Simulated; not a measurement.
Species: Lr23+. Configuration: [Xe] 4f14 5d10 5f1 6s1. All-electron calculation, Dirac Kohn-Sham, BLYP, spin-unpolarised, spherical densities, finite nucleus; open shells fill j = l - 1/2 first; Fermi nuclear charge, rms radius 5.95 fm (estimated from 0.836 A^(1/3) + 0.57 fm). Program: a radial shooting solver on a logarithmic mesh with Libxc functionals.

Spin-orbit splittings of the eigenvalues, e(l+1/2) - e(l-1/2), with zeta = 2 splitting/(2l+1) and mean radii in bohr:

2p: occ. 6; splitting (eV) 6831; zeta (eV) 4554; <r> j=l-1/2 0.03733; <r> j=l+1/2 0.04918
3p: occ. 6; splitting (eV) 1620; zeta (eV) 1080; <r> j=l-1/2 0.1149; <r> j=l+1/2 0.1360
3d: occ. 10; splitting (eV) 303.7; zeta (eV) 121.5; <r> j=l-1/2 0.1165; <r> j=l+1/2 0.1225
4p: occ. 6; splitting (eV) 448.6; zeta (eV) 299.0; <r> j=l-1/2 0.2613; <r> j=l+1/2 0.3008
4d: occ. 10; splitting (eV) 78.45; zeta (eV) 31.38; <r> j=l-1/2 0.2933; <r> j=l+1/2 0.3044
4f: occ. 14; splitting (eV) 22.36; zeta (eV) 6.390; <r> j=l-1/2 0.2848; <r> j=l+1/2 0.2899
5p: occ. 6; splitting (eV) 128.5; zeta (eV) 85.66; <r> j=l-1/2 0.5355; <r> j=l+1/2 0.6053
5d: occ. 10; splitting (eV) 20.90; zeta (eV) 8.361; <r> j=l-1/2 0.6362; <r> j=l+1/2 0.6554
5f: occ. 1; splitting (eV) 5.009; zeta (eV) 1.431; <r> j=l-1/2 0.7173; <r> j=l+1/2 0.7260

Cost: the run behind this took 0.19 s on one thread (processor not recorded).
